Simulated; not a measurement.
Reactions of `[CH3][Mo]([OH])(=[S])=[S]`.

Calculated with an electronic-structure code (gas phase, PBE0-D4/def2-TZVP geometries, no zero-point term in ΔE). CCSD(T)/CBS is the MP2 limit (def2-TZVPP, def2-QZVPP) plus CCSD(T) − MP2 in def2-TZVPP, frozen cores. This one scheme is used for every species. Functionals use def2-TZVPP. B3LYP here is the variant with VWN-RPA as its local correlation; programs differ in this. def2 core potentials past Kr. For Mo outer-core shells are correlated without core-valence functions, which leaves a few kJ/mol of doubt a bond. One conformer a species, not always the lowest.

```csv
reaction,CCSD(T)/CBS(def2) (kJ/mol)
`[CH3][Mo]([OH])(=[S])=[S]` + `C[Si](O)([SiH3])Cl` → `[CH3][Mo](=[S])(=[S])[Cl]` + `C[Si](O)(O)[SiH3]`,?
`[CH3][Mo]([OH])(=[S])=[S]` + `OB(O)F` → `[OH][Mo]([OH])(=[S])=[S]` + `CB(O)F`,27
`[CH3][Mo]([OH])(=[S])=[S]` + NH₃ → `[CH3][Mo]([NH2])(=[S])=[S]` + H₂O,12
`[CH3][Mo]([OH])(=[S])=[S]` + `Fc1ccsc1` → `[OH][Mo]([F])(=[S])=[S]` + `Cc1ccsc1`,?
`[CH3][Mo]([OH])(=[S])=[S]` + `NC[SiH2]N` → `[NH2][Mo]([OH])(=[S])=[S]` + `CC[SiH2]N`,-109
`[CH3][Mo]([OH])(=[S])=[S]` + `N[Si](O)(F)F` → `[CH3][Mo]([F])(=[S])=[S]` + `N[Si](O)(O)F`,23
`[CH3][Mo]([OH])(=[S])=[S]` + `C=C[Si](N)(O)Cl` → `[OH][Mo](=[S])(=[S])[Cl]` + `C=C[Si](C)(N)O`,-17
```

Fill in the missing values. (Estimate.)

The calculation gave: `[CH3][Mo]([OH])(=[S])=[S]` + `C[Si](O)([SiH3])Cl` → `[CH3][Mo](=[S])(=[S])[Cl]` + `C[Si](O)(O)[SiH3]`: -29.5 kJ/mol; `[CH3][Mo]([OH])(=[S])=[S]` + `Fc1ccsc1` → `[OH][Mo]([F])(=[S])=[S]` + `Cc1ccsc1`: -162.2 kJ/mol.

Largest T1 diagnostic: 0.025, for `[CH3][Mo]([F])(=[S])=[S]`, so its coupled-cluster energy is less sure.

Wall times of runs on species here (3 to 15 atoms): PBE0-D4/def2-TZVPP single point (22 runs), 0.2 to 16 s each on 2 to 4 threads, plus one NVIDIA H100 GPU for 3 of the runs; PBE0-D4/def2-TZVP vibrational analysis (18 runs), 0.8 s to 3.8 min each on 2 to 4 threads, plus one NVIDIA H100 GPU for one of the runs. They ran on various AMD EPYC, Arm Neoverse and Intel Xeon processors (where recorded). Some hosts and some GPUs were shared, and the program was a development build.
